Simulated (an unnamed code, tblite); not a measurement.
Spin states of cis-NiI2(PMe2H)2 (C₄H₁₄I₂NiP₂), formally d⁸, each relaxed with r2SCAN-D4/def2-SVP in the unnamed code. Electronic energies in the gas phase.

In the def2 sets I takes a core potential; there is no spin–orbit coupling. The xTB rows come from tblite. B3LYP takes the VWN-RPA correlation. The name describes the singlet; other states may take another shape.

Singlet geometry:

```xyz
23

Ni    0.231   -0.026    1.265
I    -0.029   -1.824    3.041
I     0.976    1.742    2.931
P     0.389    1.509   -0.210
C    -0.760    2.929   -0.083
C     2.028    2.259   -0.536
H     0.071    1.073   -1.533
H    -1.792    2.558   -0.007
H    -0.667    3.577   -0.968
H    -0.524    3.493    0.831
H     2.349    2.810    0.358
H     2.760    1.463   -0.738
H     1.971    2.934   -1.404
P    -0.388   -1.519   -0.128
C     0.649   -3.013   -0.343
C    -2.101   -2.153    0.009
H    -0.417   -1.067   -1.484
H     1.688   -2.712   -0.539
H     0.276   -3.616   -1.186
H     0.625   -3.598    0.587
H    -2.200   -2.695    0.960
H    -2.804   -1.307    0.015
H    -2.333   -2.817   -0.837
```

Triplet geometry (C2 within 0.1 Å):

```xyz
23

Ni    1.1245   -0.2342    0.4622
I     2.8000    1.4304   -0.4363
I     1.0613   -2.2260    2.0125
P     0.2261   -1.0810   -1.4050
C     1.4155   -2.1626   -2.2781
C    -1.2920   -2.0937   -1.2479
H    -0.1382   -0.1612   -2.4291
H     2.3140   -1.5750   -2.5188
H     0.9891   -2.5876   -3.1995
H     1.7060   -2.9739   -1.5930
H    -1.0838   -2.9110   -0.5406
H    -2.1056   -1.4825   -0.8286
H    -1.6113   -2.5080   -2.2165
P    -0.4326    1.1218    1.3282
C     0.1361    1.8605    2.9022
C    -0.9888    2.5470    0.3211
H    -1.6706    0.5327    1.7128
H     0.3722    1.0490    3.6066
H    -0.6193    2.5292    3.3421
H     1.0607    2.4232    2.7009
H    -0.1007    3.1361    0.0458
H    -1.4571    2.1863   -0.6072
H    -1.7053    3.1805    0.8661
```

Run but left out: HF/STO-3G (singlet: restricted singlet, unstable in another Hartree–Fock run and untested here); HF/def2-SVP, MP2/def2-SVP (singlet: restricted singlet, unstable towards broken spin symmetry).

Only these spin states were relaxed.

**Question.** Estimate which spin state lies lowest at each of these levels, and by how much: GFN1-xTB; GFN2-xTB; LDA (SPW92)/def2-TZVP; PBE-D4/def2-TZVP; r2SCAN-D4/def2-TZVP; B3LYP-D4/def2-TZVP; PBE0-D4/def2-TZVP.

**Answer.** 
```csv
level,triplet − singlet (kJ/mol),lowest of these,remarks
GFN1-xTB,91.7,singlet,–
GFN2-xTB,49.4,singlet,–
LDA (SPW92)/def2-TZVP,73.4,singlet,restricted SCF unstable in HF (singlet)
PBE-D4/def2-TZVP,35.5,singlet,restricted SCF unstable in HF (singlet)
r2SCAN-D4/def2-TZVP,-2.0,triplet,restricted SCF unstable in HF (singlet)
B3LYP-D4/def2-TZVP,-11.3,triplet,restricted SCF unstable in HF (singlet)
PBE0-D4/def2-TZVP,-15.9,triplet,restricted SCF unstable in HF (singlet)
```

Change of the triplet − singlet gap on mixing in exact exchange, in kJ/mol: PBE to PBE0 (25 % exact exchange) -51.3. The xTB methods have no spin-polarisation term.

```tsv
state	donor atoms	mean metal–ligand distance (Å)	range (Å)	Mulliken spin on the metal (PBE0)
singlet	4	2.338	2.13–2.54	0
triplet	4	2.382	2.24–2.53	1.45
```

⟨S²⟩ at PBE0-D4/def2-TZVP: singlet 0.00 (pure 0.00), triplet 2.01 (pure 2.00).

Run times (inputs of 23 atoms): wall time on Intel Xeon at 2.5 GHz. For example: PBE-D4/def2-TZVP single point in the unnamed code (2 runs), 26 to 31 s each on 6 threads; r2SCAN-D4/def2-TZVP single point in the unnamed code (2 runs), 28 to 56 s each on 6 threads; B3LYP-D4/def2-TZVP single point in the unnamed code (2 runs), 42 to 69 s each on 6 threads; PBE0-D4/def2-TZVP single point in the unnamed code (2 runs), 52 to 90 s each on 6 threads; r2SCAN-D4/def2-SVP relaxation in the unnamed code (2 runs), 57 s to 10 min each on 6 threads. Each time covers all that its run computed. The hosts were shared, so the times are rough. The unnamed code was a development build.
